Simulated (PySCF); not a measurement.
trans-PdCl2(CNMe)2, C₄H₆Cl₂N₂Pd (singlet state).
Bonds: Pd1–Cl2, Pd1–C3, Pd1–Cl9, Pd1–C10, C3–N4, N4–C5, C10–N11, N11–C12. Hydrogens: H6, H7, H8 on C5; H13, H14, H15 on C12.

Method: PBE0-D3(BJ)/def2-SVP geometry optimisation, gas phase, def2 core potentials past Kr in PySCF.

Problem. What internal coordinates does the optimisation give?

Solution. 
```json
{"bond": "Pd1–Cl2, Pd1–Cl9", "length (pm)": "231.7"}
{"bond": "Pd1–C3, Pd1–C10", "length (pm)": "195.4"}
{"bond": "C3–N4, C10–N11", "length (pm)": "116.1"}
{"bond": "N4–C5, N11–C12", "length (pm)": "140.5"}
{"bond": "C5–H6 and 5 like bonds", "length (pm)": "109.9"}
```

Bonds in one row agree within 1 pm and their mean is given. A selection of angles:
```json
{"angle": "Cl2–Pd1–C3", "degrees": "90.2"}
{"angle": "Cl2–Pd1–Cl9", "degrees": "180.0"}
{"angle": "C3–Pd1–C10", "degrees": "179.9"}
{"angle": "Pd1–C3–N4", "degrees": "179.6"}
{"angle": "C3–N4–C5", "degrees": "179.6"}
```

The 9 heavy atoms lie in one plane (0.001 Å rms). The 4 C–N bonds span 1.161 Å (C10–N11) to 1.405 Å (N11–C12), a spread of 0.244 Å. Pd1 (palladium bonded to 2 C and 2 Cl) is square planar (angles from 89.8° to 180.0°).

Point group: near C2h, missed by 0.20 Å at most; the miss may be what the optimiser left on a soft mode. PBE0-D3(BJ)/def2-SVP frequencies: not computed here.

The PBE0-D3(BJ)/def2-SVP geometry optimisation behind this (15 atoms in its input) took 97 s of wall time on one thread of AMD EPYC 9R45, with a peak memory of 0.85 GiB. The host was shared with other jobs.
